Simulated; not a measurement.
Consider the ligand exchange at the Si–C bond: `F[SiH2]C(F)[SiH3]` + `N[Si](O)(O)F` → `O[Si](O)(F)N[SiH2]F` + `FC[SiH3]`.

Computed with an electronic-structure code on PBE0-D4/def2-TZVP structures; ΔE is electronic, products minus reactants. CBS: MP2 limit from def2 TZ/QZ plus the TZ coupled-cluster correction, frozen cores. Functionals use def2-TZVPP. One conformer a species, not always the lowest.

`F[SiH2]C(F)[SiH3]`:

Cartesian coordinates in Å:
```
F 1.120 -0.795 1.966
Si 0.612 -1.385 0.567
C -0.708 -0.215 -0.101
F -1.191 -0.813 -1.284
Si -0.136 1.552 -0.483
H 0.042 -2.732 0.800
H 1.765 -1.450 -0.362
H -1.542 -0.168 0.611
H 1.000 1.511 -1.438
H -1.260 2.324 -1.071
H 0.299 2.173 0.794
```

`N[Si](O)(O)F`:

Z-matrix (Å, degrees):
```
Si
O 1 1.629
O 1 1.629 2 115.7
N 1 1.687 2 105.4 3 -122.6
F 1 1.593 2 107.5 3 113.5
H 2 0.958 1 117.1 3 -81.2
H 3 0.958 1 116.2 2 -64.5
H 4 1.005 1 121.5 2 171.4
H 4 1.006 1 120.8 2 -36.3
```

`O[Si](O)(F)N[SiH2]F`:

Cartesian coordinates in Å:
```
O -1.337 -1.637 -1.167
Si -0.985 -0.246 -0.415
O -2.275 0.111 0.512
F -0.745 0.942 -1.445
N 0.494 -0.399 0.417
Si 1.911 0.558 0.324
F 1.781 1.880 1.218
H -2.258 -1.807 -1.367
H -2.276 0.945 0.984
H 0.516 -1.131 1.114
H 3.033 -0.226 0.887
H 2.142 1.010 -1.061
```

`FC[SiH3]`:

```xyz
8

F    -0.527    1.787   -0.523
C    -0.164    0.480   -0.830
Si    0.168   -0.503    0.756
H     0.726    0.514   -1.467
H    -0.973    0.029   -1.413
H     0.550   -1.886    0.363
H    -1.057   -0.543    1.594
H     1.277    0.122    1.520
```

```csv
level,ΔE (kJ/mol)
B2PLYP,-89.9
PBE,-79.0
HF/CBS(def2),-101.8
CCSD/CBS(def2),-89.7
```

What does CCSD(T)/CBS give? (An estimate is asked.)

Computed: -88.3 kJ/mol. The listed levels differ from it by -1.6, 9.3, -13.5, -1.4 kJ/mol.

Largest T1 diagnostic among the species: 0.012.

In def2-TZVPP, CCSD(T) changes the Hartree–Fock value by +10.6 kJ/mol (the triples alone add +1.4 kJ/mol) and MP2 changes it by +8.6 kJ/mol. From PBE to PBE0 (25 % exact exchange), in def2-TZVPP and without D4, ΔE moves by −4.9 kJ/mol.

CCSD(T)/CBS has its own doubt, a few kJ/mol and more with outer-core shells, so smaller differences from it don't rank the levels.

Wall-clock times of runs on species here (8 to 12 atoms): PBE0-D4/def2-TZVPP single point (4 runs), 1.1 to 12 s each on 2 to 4 threads, plus one NVIDIA H100 GPU for one of the runs; PBE0-D4/def2-TZVP relaxation (4 runs), 13 s to 2.4 min each on 2 to 4 threads, plus one NVIDIA H100 GPU for one of the runs; CCSD(T)/def2-TZVPP single point (4 runs), 23 s to 3.3 min each on 2 to 4 threads, plus one NVIDIA H100 GPU for one of the runs; PBE0-D4/def2-TZVP vibrational analysis (2 runs), 55 to 61 s each on 2 to 4 threads. They ran on various AMD EPYC, Arm Neoverse and Intel Xeon processors. The hosts and some GPUs were shared, and the program was a development build.
